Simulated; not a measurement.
Two isomers of FH5O2Si2: A = `O[SiH2]O[SiH2]F`, B = `O[SiH2][SiH](O)F`.

Isolated molecules relaxed with PBE0-D4/def2-TZVP; ΔE leaves out vibrations. CCSD(T)/CBS is the MP2 limit (def2-TZVPP, def2-QZVPP) plus CCSD(T) − MP2 in def2-TZVPP, frozen cores. Functionals use def2-TZVPP. B3LYP here is the variant with VWN-RPA as its local correlation; programs differ in this. Each species was taken in one conformer, which may not be the lowest.

(1) Which isomer does CCSD(T)/CBS put lower? Give the gap. (Estimate.)

(2) Give E(B) − E(A) in kJ/mol with ωB97M-V, B2PLYP, HF/def2-TZVPP, B3LYP-D4, CCSD(T)/def2-SVP, r2SCAN-D4, CCSD/def2-TZVPP. (An estimate is asked.)

(3) Does the order hold for the free energy at 298.15 K (harmonic terms from PBE0-D4)? (Estimate.)

Largest T1 diagnostic: 0.012.

## Answers

(1) Computed: A, by 147.8 kJ/mol.

(2) The calculation gave: ωB97M-V 146.9, B2PLYP 150.8, HF/def2-TZVPP 175.9, B3LYP-D4 142.8, CCSD(T)/def2-SVP 143.9, r2SCAN-D4 139.6, CCSD/def2-TZVPP 152.9. None reverses the order clearly.

(3) The calculation gave: Yes: G(B) − G(A) = +154.3 kJ/mol, for one conformer each. Modes under 60 cm⁻¹, often nearly free rotors, make the harmonic entropy too high.

From PBE to PBE0 (25 % exact exchange), in def2-TZVPP and without D4, E(B) − E(A) moves by +11.5 kJ/mol. In def2-TZVPP, CCSD(T) changes the Hartree–Fock value by −26.9 kJ/mol (the triples alone add −3.9 kJ/mol) and MP2 by −19.7 kJ/mol.

Wall times of runs on species here (10 atoms): PBE0-D4/def2-TZVPP single point (2 runs), 1.9 to 3 s each; B3LYP-D4/def2-TZVPP single point (2 runs), 3.1 to 4.5 s each; MP2/def2-QZVPP single point (2 runs), 14 to 19 s each; CCSD(T)/def2-TZVPP single point (2 runs), 80 s to 2.5 min each. They ran on 4 threads of Arm Neoverse V1 (where recorded). Some hosts were shared, and the program was a development build.
